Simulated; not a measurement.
Mo4+, 38 electrons, occupied as [Ar] 3d10 4s2 4p5.5 4d2.5 (fractional occupations, a model configuration).

All-electron calculation, scalar-relativistic Kohn-Sham, BLYP, spin-polarised, spherical densities, finite nucleus; open shells are filled with parallel spins first (spin-orbit coupling, left out, can overturn this in heavy ions); Fermi nuclear charge, rms radius 4.4091 fm. Program: a radial shooting solver on a logarithmic mesh with Libxc functionals.

Energy parts (eV):
total: -110075.879
kinetic: 113504.621
electron-nucleus: -263391.664
Hartree: 43145.711
exchange-correlation: -3334.546

Orbitals (lengths in bohr, moments of r in powers of bohr; <r^-3> diverges for s and p1/2; r(90%) holds 90 % of the orbital's charge):
orbital  occ.  eigenvalue (eV)  <r^-3>  r(90%)      <r^4>
1s up       1        -19876.49       -  0.0630  7.207e-06
1s down     1        -19876.40       -  0.0630  7.207e-06
2s up       1        -2850.872       -   0.237   0.001335
2s down     1        -2850.438       -   0.237   0.001335
2p up       3        -2554.363    2552   0.218  0.0009566
2p down     3        -2553.992    2553   0.218  0.0009563
3s up       1        -526.4675       -   0.634    0.06881
3s down     1        -526.1594       -   0.634    0.06870
3p up       3        -429.3391   425.2   0.651    0.07597
3p down     3        -428.9930   425.0   0.650    0.07576
3d up       5        -271.2809   56.50   0.664    0.08317
3d down     5        -270.8039   56.50   0.663    0.08261
4s up       1        -113.0800       -    1.57      2.631
4s down     1        -110.5142       -    1.57      2.620
4p up       3         -86.3910   65.43    1.75      3.977
4p down   2.5         -83.7172   66.14    1.75      4.016
4d up     2.5         -47.8384   5.741    2.29      11.44
4d down     0         -45.3139   5.627    2.34      12.57

The highest occupied level is 4d up at -47.838 eV. Spin moment in Bohr magnetons: 3. The electron density at the nucleus is 9.272e+04 e/bohr^3 (large components only). Summed over all electrons, <r^2> = 22.07 bohr^2, which gives a Langevin (diamagnetic) susceptibility term of -17.5 x 10^-6 cm^3/mol. The density falls to 0.001 e/bohr^3 at r = 3.07 bohr.

Cost: the run behind this took 0.14 s (wall time) on one thread (processor not recorded).
